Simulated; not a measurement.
Born–Oppenheimer molecular dynamics of Cl2F2GeH2 (7 atoms, charge 0, multiplicity 1). It starts at the highest image of a converged band. Of that band: Neighbouring images differ by up to 1.3 eV, so the band resolves the path poorly. A vibrational analysis at the climbing image gives one clearly imaginary mode, 1024i cm⁻¹: a first-order saddle point.

The calculation used RKS r2SCAN-D4/def2-SVP.

```yaml
ensemble: NVE (velocity Verlet)
time_step: 0.5 fs
steps_asked: 200
starting_velocities_drawn_for: 300 K
seed: 4495
```

First frame:

```xyz
7
Properties=species:S:1:pos:R:3
Ge 0.191 0.242 -0.010
Cl 0.596 -0.379 2.329
Cl 2.045 -0.391 -0.810
F -0.490 1.341 -1.169
F -1.076 -0.920 -0.056
H 0.466 1.706 0.896
H 0.576 1.112 1.667
```

(1) How far do the bonds stretch over the last three quarters of this one trajectory? (Pairs bonded in most of those frames.)

Results:

(1) 
```tsv
bond	mean (Å)	spread (Å)	shortest	longest
Ge1–Cl2	2.176	0.155	1.94	2.40
Ge1–Cl3	2.118	0.048	2.05	2.20
Ge1–F4	1.730	0.012	1.71	1.75
Ge1–F5	1.720	0.012	1.70	1.75
H6–H7	0.762	0.015	0.74	0.79
```

Mean temperature of the second half: 2535 K. The conserved energy stayed within 0.073 meV per atom of its start (net change 0.032 meV per atom), so the integration is sound. The kinetic energy rose, since the run started high on the potential surface and went downhill. It ends in pieces (Cl2F2Ge + H2), so much of that is their flight and rotation, not heat. A run of 0.1 ps of so small a system gives no equilibrium averages. The orbitals stay closed-shell, which can raise the energy where a bond breaks towards radicals; this wasn't checked here.

The run took 6.4 min on 4 threads of Arm Neoverse V2, on a shared host, peak memory 0.21 GiB.
